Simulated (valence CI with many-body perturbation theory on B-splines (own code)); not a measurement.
## Energy levels of Mc LXVI

Calculated by relativistic CI+MBPT: four valence electrons over a frozen Dirac-Fock core [Kr] 4d10, a basis of 8 s, 8 p, 9 d, 9 f, 6 g, 3 h, 2 i functions for each j, with the one-electron correlation potential Σ1 (screened to all orders), the two-electron term Σ2, the three-electron term Σ3, Breit, model QED; selected single and double excitations, second order for the rest, scaled by the run's own slope (own B-spline code, finite nucleus).

The last digits are not significant, and no measured levels were compared; by estimate large intervals hold to a few tenths of a per cent, small ones and those within an open d or f shell to about a per cent. Only levels of the ground parity were solved; by the run's estimate the other parity begins above the list, which can be wrong where configurations are misplaced. The start configuration was taken from a lighter ion of the sequence.

Levels 1 to 45 of 62, with energies above the lowest level, (4f5/2^4) J=4. "Leading %" is the weight of the configuration and term that name the level; weights of strongly mixed levels are sums over their largest components and can fall short. In the jj column 3d3/2^4 stands for four electrons in 3d with j = 3/2. Lifetimes count E1, E2, E3, M1 and M2 decay at the calculated energies, and are blank where another channel may lead or the interval is too uncertain; long ones can be off by a factor of two.

| No. | Configuration | Term | J | E (eV) | Leading % | Lifetime | Second component | Leading jj |
| --- | --- | --- | --- | --- | --- | --- | --- | --- |
| 1 | 4f4 | 3H | 4 | 0.00 | 41 |  | 31 % 4f4 5I | 4f5/2^4 (98 %) |
| 2 | 4f4 | 3F | 2 | 7.59 | 40 | 21.7 s | 16 % 4f4 3D | 4f5/2^4 (99 %) |
| 3 | 4f4 | 3P | 0 | 24.98 | 61 | 81.3 ms | 24 % 4f4 5D | 4f5/2^4 (99 %) |
| 4 | 4f4 | 5I | 5 | 45.71 | 62 | 618 ns | 30 % 4f4 3H | 4f5/2^3 4f7/2 (99 %) |
| 5 | 4f4 | 5I | 4 | 49.83 | 38 | 819 ns | 20 % 4f4 3F | 4f5/2^3 4f7/2 (98 %) |
| 6 | 4f4 | 5F | 1 | 52.01 | 55 | 1.23 μs | 37 % 4f4 3D | 4f5/2^3 4f7/2 (99 %) |
| 7 | 4f4 | 3K | 6 | 52.86 | 44 | 347 μs | 20 % 4f4 5I | 4f5/2^3 4f7/2 (97 %) |
| 8 | 4f4 | 3L | 7 | 53.54 | 39 | 544 ms | 32 % 4f4 3K | 4f5/2^3 4f7/2 (98 %) |
| 9 | 4f4 | 3M | 8 | 53.99 | 36 | 3.14 s | 28 % 4f4 1L | 4f5/2^3 4f7/2 (99 %) |
| 10 | 4f4 | 3G | 3 | 54.02 | 48 | 2.01 μs | 19 % 4f4 3F | 4f5/2^3 4f7/2 (100 %) |
| 11 | 4f4 | 5G | 2 | 54.61 | 37 | 1.42 μs | 18 % 4f4 3D | 4f5/2^3 4f7/2 (99 %) |
| 12 | 4f4 | 3F | 3 | 55.74 | 35 | 619 ns | 34 % 4f4 5G | 4f5/2^3 4f7/2 (100 %) |
| 13 | 4f4 | 3P | 2 | 57.86 | 30 | 4.07 μs | 22 % 4f4 1D | 4f5/2^3 4f7/2 (98 %) |
| 14 | 4f4 | 3I | 5 | 60.62 | 25 | 10.6 μs | 24 % 4f4 1H | 4f5/2^3 4f7/2 (98 %) |
| 15 | 4f4 | 3F | 4 | 65.26 | 30 | 15.7 μs | 27 % 4f4 1G | 4f5/2^3 4f7/2 (98 %) |
| 16 | 4f4 | 5D | 1 | 69.23 | 54 | 880 ns | 46 % 4f4 3P | 4f5/2^3 4f7/2 (99 %) |
| 17 | 4f4 | 3H | 6 | 73.05 | 28 | 197 μs | 26 % 4f4 1I | 4f5/2^3 4f7/2 (98 %) |
| 18 | 4f4 | 3G | 4 | 73.46 | 25 | 16.7 μs | 21 % 4f4 3H | 4f5/2^3 4f7/2 (95 %) |
| 19 | 4f4 | 3F | 3 | 77.96 | 29 | 43.5 μs | 19 % 4f4 3D | 4f5/2^3 4f7/2 (96 %) |
| 20 | 4f4 | 3H | 5 | 78.11 | 28 |  | 24 % 4f4 3G | 4f5/2^3 4f7/2 (94 %) |
| 21 | 4f4 | 5D | 2 | 78.32 | 25 | 10.0 μs | 20 % 4f4 3P | 4f5/2^3 4f7/2 (94 %) |
| 22 | 4f4 | 5I | 6 | 95.30 | 66 | 352 ns | 19 % 4f4 3K | 4f5/2^2 4f7/2^2 (98 %) |
| 23 | 4f4 | 5I | 7 | 99.51 | 43 | 663 ns | 31 % 4f4 3L | 4f5/2^2 4f7/2^2 (97 %) |
| 24 | 4f4 | 3M | 8 | 101.00 | 39 | 726 ns | 35 % 4f4 3K | 4f5/2^2 4f7/2^2 (98 %) |
| 25 | 4f4 | 3H | 4 | 102.12 | 24 | 364 ns | 22 % 4f4 5F | 4f5/2^2 4f7/2^2 (99 %) |
| 26 | 4f4 | 5I | 5 | 102.13 | 23 | 468 ns | 21 % 4f4 3G | 4f5/2^2 4f7/2^2 (98 %) |
| 27 | 4f4 | 5F | 2 | 103.44 | 61 | 442 ns | 32 % 4f4 1D | 4f5/2^2 4f7/2^2 (99 %) |
| 28 | 4f4 | 3G | 3 | 104.03 | 42 | 472 ns | 28 % 4f4 5F | 4f5/2^2 4f7/2^2 (99 %) |
| 29 | 4f4 | 3P | 1 | 105.59 | 62 | 665 ns | 27 % 4f4 5F | 4f5/2^2 4f7/2^2 (99 %) |
| 30 | 4f4 | 3M | 9 | 105.66 | 74 | 1.05 μs | 26 % 4f4 3L | 4f5/2^2 4f7/2^2 (100 %) |
| 31 | 4f4 | 5S | 2 | 105.89 | 44 | 525 ns | 20 % 4f4 1D | 4f5/2^2 4f7/2^2 (98 %) |
| 32 | 4f4 | 3L | 8 | 106.65 | 57 | 2.22 μs | 35 % 4f4 1L | 4f5/2^2 4f7/2^2 (99 %) |
| 33 | 4f4 | 3F | 4 | 107.37 | 40 | 696 ns | 21 % 4f4 5F | 4f5/2^2 4f7/2^2 (99 %) |
| 34 | 4f4 | 3I | 6 | 108.68 | 39 | 1.18 μs | 34 % 4f4 3H | 4f5/2^2 4f7/2^2 (99 %) |
| 35 | 4f4 | 3P | 0 | 108.74 | 89 |  | 10 % 4f4 5D | 4f5/2^2 4f7/2^2 (99 %) |
| 36 | 4f4 | 3H | 5 | 108.99 | 34 | 988 ns | 30 % 4f4 3I | 4f5/2^2 4f7/2^2 (98 %) |
| 37 | 4f4 | 5G | 4 | 109.04 | 43 | 481 ns | 15 % 4f4 1G | 4f5/2^2 4f7/2^2 (96 %) |
| 38 | 4f4 | 3F | 2 | 109.17 | 37 | 498 ns | 30 % 4f4 5G | 4f5/2^2 4f7/2^2 (99 %) |
| 39 | 4f4 | 3I | 7 | 110.24 | 33 |  | 31 % 4f4 1K | 4f5/2^2 4f7/2^2 (98 %) |
| 40 | 4f4 | 3F | 3 | 110.27 | 35 | 1.00 μs | 35 % 4f4 3D | 4f5/2^2 4f7/2^2 (98 %) |
| 41 | 4f4 | 1I | 6 | 111.45 | 33 | 1.56 μs | 26 % 4f4 3I | 4f5/2^2 4f7/2^2 (97 %) |
| 42 | 4f4 | 1N | 10 | 112.92 | 62 | 693 μs | 38 % 4f4 3M | 4f5/2^2 4f7/2^2 (99 %) |
| 43 | 4f4 | 3H | 4 | 115.00 | 40 | 797 ns | 30 % 4f4 3F | 4f5/2^2 4f7/2^2 (99 %) |
| 44 | 4f4 | 3H | 5 | 115.48 | 31 | 1.23 μs | 20 % 4f4 3I | 4f5/2^2 4f7/2^2 (96 %) |
| 45 | 4f4 | 3K | 6 | 116.43 | 42 | 885 ns | 26 % 4f4 3H | 4f5/2^2 4f7/2^2 (98 %) |

Where two levels of one J and parity lie close, their mixing, g and order are uncertain.

The ionisation energy to 4f3 4I°_9/2 of the next ion comes out as 4416.3 eV. All 62 levels together are meant to be complete up to 142.93 eV.

Run time: the run behind this took 3.5 min of wall time on one thread of Intel Xeon at 2.3 GHz. The host was shared with other jobs.
